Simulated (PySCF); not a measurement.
Bonds broken one at a time in the series CF3-X. All species are isolated molecules in the gas phase. Strings in code marks are SMILES. All members: neutral, multiplicity 1. Level: B3LYP-D3(BJ)/def2-TZVP (PySCF), beside PBE-D3(BJ)/def2-TZVP // B3LYP-D3(BJ)/def2-TZVP (PySCF) at the same geometries. B3LYP has the VWN-RPA correlation part, as in Gaussian.  Orbital energies are measured against the vacuum level.

| species | LUMO, PBE (eV) | LUMO, B3LYP-D3(BJ) (eV) |
|---|---|---|
| `BC(F)(F)F` | -3.81 | -3.04 |
| `FC(F)(F)Br` | -2.07 | withheld |
| `FC(F)(F)[SeH]` | -1.81 | -1.20 |
| `FC(F)(F)Cl` | -1.23 | -0.44 |
| `FC(F)(F)[SiH3]` | -0.76 | -0.19 |

Fit y = a + b·x, y being the LUMO at the first level, to the 4 complete rows by least squares, with x = the PBE value in eV. Give a, b and the rms residual, and predict the withheld value.

Means of the 4 rows: x̄ = -1.9025, ȳ = -1.2175 eV. Σ(x − x̄)² = 5.4047 and Σ(x − x̄)(y − ȳ) = 5.1748, so b = 0.957 and a = ȳ − b·x̄ = 0.603 eV. The rms residual is 0.083 eV. At x = -2.07 the line gives -1.38 eV. The run for `FC(F)(F)Br` gave -1.41 eV, so the line is off by 0.03 eV, within twice the rms residual.

Codes: PySCF.
